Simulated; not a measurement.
Question: Isoelectronic series with 87 electrons, all held in the configuration [Hg] 5f5 6p2, which need not be the ground one along the series. All-electron calculation, scalar-relativistic Kohn-Sham, PBE, spin-unpolarised, spherical densities, finite nucleus; Fermi nuclear charge, rms radius of each element as measured or else 0.836 A^(1/3) + 0.57 fm. Program: a radial shooting solver on a logarithmic mesh with Libxc functionals. Total energies (hartree) and orbital eigenvalues (hartree):

| ion | E (hartree) | 5f | 6p | 6s | 5d |
|---|---|---|---|---|---|
| Bk10+ | -32022.0328 | -5.51220 | -5.70029 | -7.15265 | -10.12874 |
| Es12+ | -33754.3499 | -7.38888 | -7.25488 | -8.95044 | -12.43841 |
| Md14+ | -35549.7537 | -9.46122 | -8.95269 | -10.91585 | -14.94262 |
| Db18+ | -39339.1496 | -14.16419 | -12.76574 | -15.34785 | -20.51136 |
| Bh20+ | -41338.5420 | -16.78526 | -14.87751 | -17.81748 | -23.56864 |
| Mt22+ | -43410.7569 | -19.58166 | -17.12489 | -20.45951 | -26.80478 |
| Rg24+ | -45559.8964 | -22.55087 | -19.50743 | -23.27825 | -30.21814 |

Estimate the row of Lr16+.

Answer: E (hartree) -37410.3141; 5f -11.72150; 6p -10.79036; 6s -13.04795; 5d -17.63503.

Timing: 8 timed runs behind this needed 0.21 to 0.3 s of wall time each (median 0.23 s), on one thread (processor not recorded).
